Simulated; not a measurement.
Reaction (silylene formation by 1,1-elimination): `CSC[SiH2]O` → `CSC` + `O[SiH]`

Computed with an electronic-structure code on PBE0-D4/def2-TZVP structures; ΔE is electronic, products minus reactants. CCSD(T)/CBS is the MP2 limit (def2-TZVPP, def2-QZVPP) plus CCSD(T) − MP2 in def2-TZVPP, frozen cores. This one scheme is used for every species. Functionals use def2-TZVPP. One conformer a species, not always the lowest.

| level | ΔE (kJ/mol) | difference from CCSD(T)/CBS |
| --- | --- | --- |
| LDA (SPW92) | 213.2 | 23.9 |
| revPBE-D4 | 182.7 | -6.6 |
| BHLYP-D4 | 195.2 | 5.9 |
| B2PLYP | 176.3 | -13.0 |
| PBE-QIDH | 203.1 | 13.8 |
| PBE0 | 186.7 | -2.6 |
| RPA@PBE/def2-TZVPP | 164.2 | -25.1 |
| MP2/def2-SVP | 188.0 | -1.3 |
| CCSD(T)/def2-SVP | 168.9 | -20.4 |
| SCS-MP2/def2-TZVPP | 187.2 | -2.1 |
| CCSD(T)/CBS | 189.3 | 0 |

**Question.** What do rigid-rotor, harmonic-oscillator terms from PBE0-D4/def2-TZVP frequencies (298.15 K, 1 bar) make of the CCSD(T)/CBS value? (Best estimate.)

**Answer.** The program gave: ΔZPE = -3.2 kJ/mol, ΔH = +188.7 kJ/mol, ΔS = 153 J/(mol·K), ΔG = +142.9 kJ/mol. Modes under 50 cm⁻¹ make the entropy rough.

Largest T1 diagnostic among the species: 0.016.

The D4 term adds +20.0 kJ/mol with B3LYP and +11.0 kJ/mol with PBE0; it sums over pairs of atoms, weighted by their polarisabilities, and B3LYP, whose exchange is more repulsive, gets the larger term. At CCSD(T), def2-SVP lies −20.4 kJ/mol from the extrapolated value and def2-TZVPP −6.8 kJ/mol.

B3LYP here is the variant with VWN-RPA as its local correlation; programs differ in this.

CCSD(T)/CBS has its own doubt, a few kJ/mol and more with outer-core shells, so smaller differences from it don't rank the levels.

Wall-clock times of runs on species here (4 to 13 atoms): CCSD(T)/def2-SVP single point (3 runs), 0.2 to 7 s each; BHLYP-D4/def2-TZVPP single point (3 runs), 0.35 to 3.9 s each; PBE0-D4/def2-TZVP relaxation (3 runs), 2.1 to 76 s each; PBE0-D4/def2-TZVP vibrational analysis (3 runs), 6 s to 3.4 min each. They ran on 2 to 4 threads of Arm Neoverse V1 or Arm Neoverse V2 (where recorded). Some hosts were shared with other jobs. The program was a development build.
